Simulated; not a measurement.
Task: Coulomb parameter of the 4d shell of the cadmium ion Cd2+ in the model configuration [Kr] 4d8 5p2, as a second difference U = [E(n + 0.25) + E(n - 0.25) - 2 E(n)] / (0.25)^2 with all orbitals relaxed. "Bare": the charge of the atom changes with n. "Screened": the 5p shell takes up the change at fixed total charge, which measures U(4d,4d) + U(5p,5p) - 2 U(4d,5p). All-electron calculation, scalar-relativistic Kohn-Sham, SCAN, spin-unpolarised, spherical densities, finite nucleus; meta-GGA in the generalised Kohn-Sham scheme; Fermi nuclear charge, rms radius 4.6087 fm. Program: a radial shooting solver on a logarithmic mesh with Libxc functionals. Estimate both.

Result: U(bare) = 15.383 eV, U(screened by 5p) = 3.600 eV, against the Slater integral F0(4d,4d) = 21.067 eV with frozen orbitals.

Timing: 5 timed runs behind this needed 0.14 to 0.15 s of wall time each (median 0.15 s), on one thread of Arm Neoverse N1. The hosts were shared, so the times are rough.
